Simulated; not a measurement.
The numbers below are computed, except where a source is named.
Isoelectronic series with 9 electrons, each ion in its NIST ground configuration. Code: a radial shooting solver on a logarithmic mesh with Libxc functionals. Model: Dirac Kohn-Sham, PBEsol, spin-unpolarised, spherical densities, finite nucleus; open shells fill j = l - 1/2 first; Fermi nuclear charge, rms radius of each element as measured or else 0.836 A^(1/3) + 0.57 fm. Total energies (hartree) and orbital eigenvalues (eV) (* marks an orbital that is empty in some or all of the ions):

Se25+: configuration [He] 2s2 2p5; E (hartree) -1961.80247; 3p1/2* -1078.006; 3s1/2* -1123.571; 2p3/2 -2609.343; 2p1/2 -2654.213; 2s1/2 -2794.710; 1s1/2 -13802.25
Ru35+: configuration [He] 2s2 2p5; E (hartree) -3405.61528; 3p1/2* -2069.280; 3s1/2* -2133.964; 2p3/2 -4850.695; 2p1/2 -4990.592; 2s1/2 -5185.397; 1s1/2 -24151.71
In40+: configuration [He] 2s2 2p5; E (hartree) -4287.88615; 3p1/2* -2692.495; 3s1/2* -2767.322; 2p3/2 -6231.888; 2p1/2 -6456.575; 2s1/2 -6680.448; 1s1/2 -30500.19
Xe45+: configuration [He] 2s2 2p5; E (hartree) -5282.36436; 3p1/2* -3404.889; 3s1/2* -3490.343; 2p3/2 -7788.378; 2p1/2 -8133.400; 2s1/2 -8387.926; 1s1/2 -37672.62
Pr50+: configuration [He] 2s2 2p5; E (hartree) -6394.0022; 3p1/2* -4210.341; 3s1/2* -4306.990; 2p3/2 -9521.609; 2p1/2 -10032.70; 2s1/2 -10319.74; 1s1/2 -45707.85
Gd55+: configuration [He] 2s2 2p5; E (hartree) -7628.6429; 3p1/2* -5113.491; 3s1/2* -5221.970; 2p3/2 -11433.21; 2p1/2 -12168.46; 2s1/2 -12490.10; 1s1/2 -54651.49
Tm60+: configuration [He] 2s2 2p5; E (hartree) -8993.4003; 3p1/2* -6119.892; 3s1/2* -6240.959; 2p3/2 -13525.00; 2p1/2 -14557.56; 2s1/2 -14916.30; 1s1/2 -64559.55
W65+: configuration [He] 2s2 2p5; E (hartree) -10496.6246; 3p1/2* -7236.222; 3s1/2* -7370.682; 2p3/2 -15798.99; 2p1/2 -17220.45; 2s1/2 -17618.95; 1s1/2 -75497.08
Au70+: configuration [He] 2s2 2p5; E (hartree) -12148.5696; 3p1/2* -8470.552; 3s1/2* -8619.313; 2p3/2 -18257.38; 2p1/2 -20182.12; 2s1/2 -20623.40; 1s1/2 -87544.45
Po75+: configuration [He] 2s2 2p5; E (hartree) -13961.4669; 3p1/2* -9832.726; 3s1/2* -9996.642; 2p3/2 -20902.59; 2p1/2 -23473.37; 2s1/2 -23960.25; 1s1/2 -100796.4
Ac80+: configuration [He] 2s2 2p5; E (hartree) -15950.5441; 3p1/2* -11334.90; 3s1/2* -11514.73; 2p3/2 -23737.21; 2p1/2 -27132.68; 2s1/2 -27667.72; 1s1/2 -115371.1

Time and hardware: 11 timed runs behind this took 0.05 to 0.06 s of wall time each (median 0.05 s), on one thread (processor not recorded).
